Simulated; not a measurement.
Sr4+, 34 electrons, occupied as [Ar] 3d9.75 4s2 4p4 4f0.25 (fractional occupations, a model configuration). Method: Dirac Kohn-Sham, AM05, spin-unpolarised, spherical densities, point nucleus; open shells fill j = l - 1/2 first; computed with a radial shooting solver on a logarithmic mesh with Libxc functionals.

Unscreened Slater integrals over Kohn-Sham orbitals (hartree). Large and small components are both included. Empty in this configuration: 4d3/2.

F0(4f5/2,4f5/2): 0.28483
F2(4f5/2,4f5/2): 0.14690
F4(4f5/2,4f5/2): 0.094991
F0(4f5/2,4p3/2): 0.35919
F2(4f5/2,4p3/2): 0.12629
G2(4f5/2,4p3/2): 0.085907
G4(4f5/2,4p3/2): 0.056874
F0(4f5/2,4p1/2): 0.35990
G2(4f5/2,4p1/2): 0.083365
F0(4f5/2,4s1/2): 0.36339
G3(4f5/2,4s1/2): 0.055340
F0(4f5/2,4d3/2): 0.34463
F2(4f5/2,4d3/2): 0.14761
G1(4f5/2,4d3/2): 0.16375
G3(4f5/2,4d3/2): 0.098572
F0(4p3/2,4p3/2): 0.62895
F2(4p3/2,4p3/2): 0.33410
F0(4p3/2,4p1/2): 0.63427
G2(4p3/2,4p1/2): 0.33646
F0(4p3/2,4s1/2): 0.66090
G1(4p3/2,4s1/2): 0.44833
F0(4p3/2,4d3/2): 0.54730
F2(4p3/2,4d3/2): 0.27428
G1(4p3/2,4d3/2): 0.34050
G3(4p3/2,4d3/2): 0.20986
F0(4p1/2,4p1/2): 0.63979
F0(4p1/2,4s1/2): 0.66733
G1(4p1/2,4s1/2): 0.45591
F0(4p1/2,4d3/2): 0.55055
G1(4p1/2,4d3/2): 0.33750
F0(4s1/2,4s1/2): 0.69948
F0(4s1/2,4d3/2): 0.56679
G2(4s1/2,4d3/2): 0.24250
F0(4d3/2,4d3/2): 0.49276
F2(4d3/2,4d3/2): 0.25511

The run behind this took 0.2 s on one thread (processor not recorded).
